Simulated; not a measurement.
Sm4+, 58 electrons, occupied as [Xe] 4f4. All-electron calculation, scalar-relativistic Kohn-Sham, exchange-only LDA, spin-unpolarised, spherical densities, point nucleus. Program: a radial shooting solver on a logarithmic mesh with Libxc functionals.

Unscreened Slater integrals over Kohn-Sham orbitals (hartree).

\begin{tabular}{lr}
integral & value \\ \hline
F0(4f,4f) & 1.0875 \\
F2(4f,4f) & 0.51962 \\
F4(4f,4f) & 0.32648 \\
F6(4f,4f) & 0.23499 \\
F0(4f,5p) & 0.70379 \\
F2(4f,5p) & 0.24954 \\
G2(4f,5p) & 0.12626 \\
G4(4f,5p) & 0.099314 \\
F0(4f,5s) & 0.77686 \\
G3(4f,5s) & 0.14625 \\
F0(4f,4d) & 1.2017 \\
F2(4f,4d) & 0.57843 \\
F4(4f,4d) & 0.36970 \\
G1(4f,4d) & 0.68169 \\
G3(4f,4d) & 0.42847 \\
G5(4f,4d) & 0.30306 \\
F0(5p,5p) & 0.58923 \\
F2(5p,5p) & 0.31941 \\
F0(5p,5s) & 0.62431 \\
G1(5p,5s) & 0.42098 \\
F0(5p,4d) & 0.73306 \\
F2(5p,4d) & 0.21343 \\
G1(5p,4d) & 0.060291 \\
G3(5p,4d) & 0.059122 \\
F0(5s,5s) & 0.66883 \\
F0(5s,4d) & 0.81603 \\
G2(5s,4d) & 0.088890 \\
F0(4d,4d) & 1.3566 \\
F2(4d,4d) & 0.68984 \\
F4(4d,4d) & 0.46170 \\
\end{tabular}

Derived for the open shells (J is the average intra-shell exchange parameter used in DFT+U). 4f: F4/F2 = 0.628, F6/F2 = 0.452, J = (286 F2 + 195 F4 + 250 F6)/6435 = 0.04212 hartree.

The calculation behind this took 0.18 s of wall time on one thread (processor not recorded).
